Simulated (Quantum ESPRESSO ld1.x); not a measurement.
Question: The table gives one normalised radial function P(r) = r R(r) of Pa78+ in [Ne] 3s2 3p1 (r in bohr). All-electron calculation, scalar-relativistic Kohn-Sham, LDA (Slater exchange, VWN5 correlation), spin-polarised, spherical densities, point nucleus; open shells are filled with parallel spins first (spin-orbit coupling, left out, can overturn this in heavy ions). Program: ld1.x of Quantum ESPRESSO 7.5.

r          P
0.001161  0.0488
0.00144   0.0690
0.001788  0.0974
0.002219  0.1373
0.002732  0.1907
0.00339   0.2675
0.004208  0.3735
0.00518   0.5123
0.006429  0.7055
0.00798   0.9612
0.009825  1.2775
0.01219   1.6862
0.01513   2.1746
0.01878   2.7234
0.02312   3.2668
0.0287    3.7721
0.03562   4.1139
0.04386   4.1835
0.05443   3.9073
0.06755   3.2763
0.08317   2.4381
0.1032    1.5264
0.1281    0.7797
0.159     0.3094
0.1958    0.0945
0.243     0.0189
0.3015    0.0023
0.3713    0.0002
0.4608    0.0000

Which n and l does it have? It may be an empty orbital.

Answer: n = 2, l = 1: the number of nodes gives n - l - 1 = 0, the rise at small r (about r^(l+1), flatter next to the nucleus through relativity) gives l, and the extent must fit the shell. The curve is that of 2p up; the table hardly tells the two spins apart. 2p up: eigenvalue -24773 eV, 0 radial nodes, <r> = 0.0533 bohr, 90 % of the charge inside 0.0870 bohr.

Time and hardware: the calculation behind this needed 0.59 s on one thread (processor not recorded).
